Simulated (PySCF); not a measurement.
Species: C7H6FS (doublet state).
Structure used (GFN2-xTB), in Å, numbered top down from 1:
```xyz
15
C7H6FS angstrom
C      3.952    0.260   -0.291
C      2.685    0.079   -0.098
C      1.412   -0.141    0.100
C      0.206   -0.327    0.275
C     -1.196   -0.543    0.485
F     -1.436   -1.885    0.803
C     -2.082   -0.088   -0.687
S     -2.726    1.338    0.262
C     -1.819    0.390    1.538
H      4.672   -0.545   -0.201
H      4.364    1.226   -0.552
H     -1.552    0.196   -1.593
H     -2.870   -0.806   -0.910
H     -2.501   -0.137    2.203
H     -1.113    0.991    2.106
```

The hyperfine couplings belong to this conformer and change with its torsions.

Identity: `C=[C]C#CC1(F)CSC1` [radical].

Theory: UKS B3LYP, pcH-1 on C F H S, non-relativistic, mean-field spin-orbit, GIAO in PySCF. Geometry: GFN2-xTB, one conformer, isolated molecule. Couplings are sensitive to structure, and on GFN2-xTB geometries they can be far from those on DFT ones. Stability of the SCF solution: not tested. ⟨S²⟩ is 0.776 where a pure state has 0.75.

**Question.** The isotropic 13C couplings, averaged over equivalent nuclei, are -73.1, +58.7, +53.2, -49.1, -14.8, +8.5 MHz. Assign them to C1; C2; C3; C4; C5; C7/C9.

**Answer.** 
```json
{"site": "C1", "a_iso (MHz)": "-49.1", "ρ(0) (bohr⁻³)": "-0.0437", "position": "1 bond from C2", "distance from C2 (Å)": "1.29", "spin population": "-0.16", "largest |T| (MHz)": "16.0"}
{"site": "C2", "a_iso (MHz)": "+58.7", "ρ(0) (bohr⁻³)": "+0.0523", "position": "largest spin population", "distance from C2 (Å)": "0.00", "spin population": "+0.69", "largest |T| (MHz)": "107.3"}
{"site": "C3", "a_iso (MHz)": "-73.1", "ρ(0) (bohr⁻³)": "-0.0650", "position": "1 bond from C4", "distance from C2 (Å)": "1.31", "spin population": "-0.26", "largest |T| (MHz)": "23.9"}
{"site": "C4", "a_iso (MHz)": "+53.2", "ρ(0) (bohr⁻³)": "+0.0474", "position": "a main spin site", "distance from C2 (Å)": "2.54", "spin population": "+0.59", "largest |T| (MHz)": "84.8"}
{"site": "C5", "a_iso (MHz)": "-14.8", "ρ(0) (bohr⁻³)": "-0.0132", "position": "1 bond from C4", "distance from C2 (Å)": "3.97", "spin population": "-0.02", "largest |T| (MHz)": "1.6"}
{"site": "C7/C9", "a_iso (MHz)": "+8.5", "ρ(0) (bohr⁻³)": "+0.0076", "position": "2 bonds from C4", "distance from C2 (Å)": "4.80", "spin population": "0.00", "largest |T| (MHz)": "2.4"}
```

**Question.** Match the computed a_iso(1H) values +130.9, +128.6, +7.3, +1.8 MHz (means over equivalent nuclei) with the sites H10; H11; H12/H15; H13/H14.

**Answer.** 
| site | a_iso (MHz) | ρ(0) (bohr⁻³) | position | distance from C2 (Å) | bound to | spin population there | largest \|T\| (MHz) |
| --- | --- | --- | --- | --- | --- | --- | --- |
| H10 | +130.9 | +0.0293 | 2 bonds from C2, on C1 of spin population -0.16 | 2.08 | C1 | -0.16 | 6.1 |
| H11 | +128.6 | +0.0288 | 2 bonds from C2, on C1 of spin population -0.16 | 2.08 | C1 | -0.16 | 6.3 |
| H12/H15 | +1.8 | +0.0004 | 3 bonds from C4 | 4.49 | C7/C9 | 0.00 | 4.4 |
| H13/H14 | +7.3 | +0.0016 | 3 bonds from C4 | 5.68 | C7/C9 | 0.00 | 2.3 |

ρ(0) is the spin density at the nucleus and T the dipolar tensor; a_iso includes a spin–orbit part; entries for several nuclei are means. The Mulliken spin populations are largest on C2 (+0.69), C4 (+0.59), C3 (-0.26) and C1 (-0.16). Main spin sites, with 60 % or more of the largest population: C2, C4; positions count bonds from the nearest.

β density exceeds α density at some nuclei, such as C3 (-0.0650), C1 (-0.0437) and C5 (-0.0132), spin density in bohr⁻³. In a single determinant that takes different orbitals for the two spins, that is spin polarisation.

Class means assume fast exchange of nuclei equivalent by connectivity; if that motion is slow, each nucleus keeps its own coupling. H10 and H11 aren't averaged: C1 is flat or nearly so (angle sum 360°), and its turn about the short C1–C2 bond (1.29 Å) is taken as slow.

On Arm Neoverse V1, one thread, no GPU, shared host with 64 logical CPUs at a one-minute load of 8.7, this took 1.8 min wall (grids of density and orbitals included) and 1.1 GiB of memory at its peak.
